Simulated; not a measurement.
The same group exchange along the group B, Al, Ga, In.

Isolated molecules relaxed with PBE0-D4/def2-TZVP; ΔE leaves out vibrations. CCSD(T)/CBS is the MP2 limit (def2-TZVPP, def2-QZVPP) plus CCSD(T) − MP2 in def2-TZVPP, frozen cores. This one scheme is used for every species. DFT in def2-TZVPP. Elements past krypton have def2 core potentials. For Ga, In, Se outer-core shells are correlated without core-valence functions, which leaves a few kJ/mol of doubt a bond. Scalar relativity is left out up to krypton. One conformer a species, not always the lowest.

| reaction | CCSD/CBS(def2) (kcal/mol) | B2PLYP (kcal/mol) | HF/CBS(def2) (kcal/mol) | r2SCAN-D4 (kcal/mol) | CCSD(T)/CBS(def2) (kcal/mol) |
| --- | --- | --- | --- | --- | --- |
| `B[SeH]` + `C=C[SiH3]` → `C=C([SiH3])[SeH]` + BH₃ | 31.7 | 31.8 | 31.3 | 32.5 | 31.5 |
| `[AlH2][SeH]` + `C=C[SiH3]` → `C=C([SiH3])[SeH]` + `[AlH3]` | 40.3 | 39.5 | 42.8 | 39.7 | 39.5 |
| `[GaH2][SeH]` + `C=C[SiH3]` → `C=C([SiH3])[SeH]` + `[GaH3]` | 37.9 | 37.2 | 40.3 | 36.8 | 37.1 |
| `[SeH][InH2]` + `C=C[SiH3]` → `C=C([SiH3])[SeH]` + `[InH3]` | 39.4 | 38.4 | 42.1 | 37.4 | 38.6 |

Largest T1 diagnostic: 0.014, for `[InH3]`.

Wall times of runs on species here (4 to 10 atoms): PBE0-D4/def2-TZVPP single point (10 runs), 0.35 to 6 s each on 2 to 4 threads; PBE0-D4/def2-TZVP vibrational analysis (9 runs), 3.5 to 98 s each on 2 threads. The processor was Arm Neoverse V1 (where recorded). Some hosts were shared, and the program was a development build.
